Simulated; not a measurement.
A set of 12 reactions (ligand exchange), with CCSD(T)/CBS values in kJ/mol:

| reaction | ΔE |
| --- | --- |
| `[BH2][Zn][SiH2][ZnH]` + `NCF` → `FC[NH][ZnH]` + `[BH2][Zn][SiH3]` | 13.2 |
| `[CH3][AlH][AlH][F]` + `O[SiH3]` → `[F][AlH][O][SiH3]` + `[CH3][AlH2]` | -164.1 |
| `[F][Ga]([SH])[Cl]` + `O=C/C=C\O` → `[F][Ga-]1([Cl])[O]C=CC=[O+]1` + H₂S | -77.6 |
| `[CH3][Mg][N](C)C` + `CNC` → `C[N](C)[Mg][N](C)C` + CH₄ | -62.3 |
| `CC[CH](O)[AlH2]` + `N=C=O` → `O=C=[N][AlH2]` + `CCCO` | -181.0 |
| `OB(Cl)CF` + `BS` → `BSB(O)Cl` + `CF` | -53.5 |
| `CB[SiH3]` + `CNC` → `CBN(C)C` + SiH₄ | -174.6 |
| `B[SiH](B)O` + `NC(F)S` → `BNC(F)S` + `B[SiH2]O` | -157.3 |
| `OB(O)O[SiH3]` + CH₃OH → `COB(O)O[SiH3]` + H₂O | 7.1 |
| `C=[N][SbH][SiH2]O` + `[OH][GeH3]` → `O[SiH2][O][GeH3]` + `C=[N][SbH2]` | -108.2 |
| `B[CH2][GeH2][Cl]` + `F[SiH2]N[SiH3]` → `BN([SiH3])[SiH2]F` + `[CH3][GeH2][Cl]` | -101.6 |
| `FCC([SiH3])Cl` + `N=CS` → `[SiH3]/N=C\S` + `FCCCl` | -49.8 |

Gas-phase electronic energies from the program, PBE0-D4/def2-TZVP geometries. CCSD(T)/CBS is the MP2 limit (def2-TZVPP, def2-QZVPP) plus CCSD(T) − MP2 in def2-TZVPP, frozen cores. This one scheme is used for every species. Double bonds are as drawn, so ΔE can hold a change between cis and trans. Functionals use def2-TZVPP. Elements past krypton have def2 core potentials. For Ga, Ge, Mg, Sb outer-core shells are correlated without core-valence functions, which leaves a few kJ/mol of doubt a bond. Scalar relativity is left out up to krypton. One conformer a species, not always the lowest.

**Question.** Give the mean, mean absolute and largest difference (level minus CCSD(T)/CBS, kJ/mol) for: PBE-D4, r2SCAN-D4, ωB97M-V, B2PLYP, PBE, r2SCAN, HF/def2-TZVPP, MP2/def2-TZVPP, SCS-MP2/def2-TZVPP, CCSD(T)/def2-TZVPP, MP2/def2-QZVPP, SCS-MP2/def2-QZVPP, MP2/CBS(def2), CCSD/CBS(def2). (An estimate is asked.)

**Answer.** The calculation gave: 
```csv
level,mean,mean absolute,largest
PBE-D4,10.9,10.9,25.0
r2SCAN-D4,1.9,2.9,6.1
ωB97M-V,0.5,3.6,-8.6
B2PLYP,-1.9,3.9,-6.9
PBE,12.3,12.5,32.1
r2SCAN,2.3,3.2,6.3
HF/def2-TZVPP,-7.6,13.0,-32.5
MP2/def2-TZVPP,-5.5,5.7,-12.0
SCS-MP2/def2-TZVPP,-6.1,6.7,-12.0
CCSD(T)/def2-TZVPP,-1.8,2.8,-8.0
MP2/def2-QZVPP,-4.7,5.1,-12.3
SCS-MP2/def2-QZVPP,-5.4,5.7,-12.4
MP2/CBS(def2),-3.6,4.9,-11.3
CCSD/CBS(def2),-0.5,2.2,-4.8
```

The largest T1 diagnostic in the set is 0.018, for `O=C/C=C\O` (customary mark 0.02).

CCSD(T)/CBS is a level of theory with its own doubt, and the functionals carry their triple-zeta basis error, so these figures describe this set and don't rank the functionals.

Wall-clock times of runs on species here (3 to 19 atoms): PBE-D4/def2-TZVPP single point (47 runs), 0.2 to 15 s each on 2 to 4 threads, plus one NVIDIA H100 GPU for 4 of the runs; B97M-V/def2-TZVPP single point (38 runs), 0.55 to 17 s each on 2 to 4 threads, plus one NVIDIA H100 GPU for 3 of the runs; MP2/def2-QZVPP single point (29 runs), 3.4 to 40 s each on 2 to 4 threads, plus one NVIDIA H100 GPU for 4 of the runs; PBE0-D4/def2-TZVP vibrational analysis (37 runs), 0.8 s to 11 min each on 2 to 4 threads, plus one NVIDIA H100 GPU for 4 of the runs. They ran on various AMD EPYC, Arm Neoverse and Intel Xeon processors (where recorded). Some hosts and some GPUs were shared with other jobs. The program was a development build.
